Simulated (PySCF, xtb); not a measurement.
In(H)2(nPr) (C3H9In), SMILES CC[CH2][InH2]. The values are those of a single conformer.

Harmonic wavenumbers (cm⁻¹) from GFN2-xTB (xtb) at its own minimum, in rising order: 38, 103, 108, 230, 268, 316, 372, 531, 625, 638, 802, 934, 959, 1040, 1092, 1133, 1203, 1263, 1311, 1363, 1412, 1445, 1467, 1475, 1500, 1502, 2894, 2912, 2921, 2934, 3027, 3029, 3032.

Q: What does PBE0-D3(BJ)/def2-SVP (PySCF) give at its own minimum? (An estimate is asked for; the answer gives what the named calculation found.)

A: 56, 99, 140, 258, 278, 358, 454, 576, 616, 639, 778, 909, 981, 1052, 1101, 1162, 1222, 1315, 1344, 1392, 1432, 1459, 1466, 1475, 1762, 1766, 3041, 3044, 3048, 3081, 3101, 3138, 3140. Paired by order, the mean absolute difference is 59 cm⁻¹ and the zero-point energies are 62.7 and 65.3 kcal/mol.
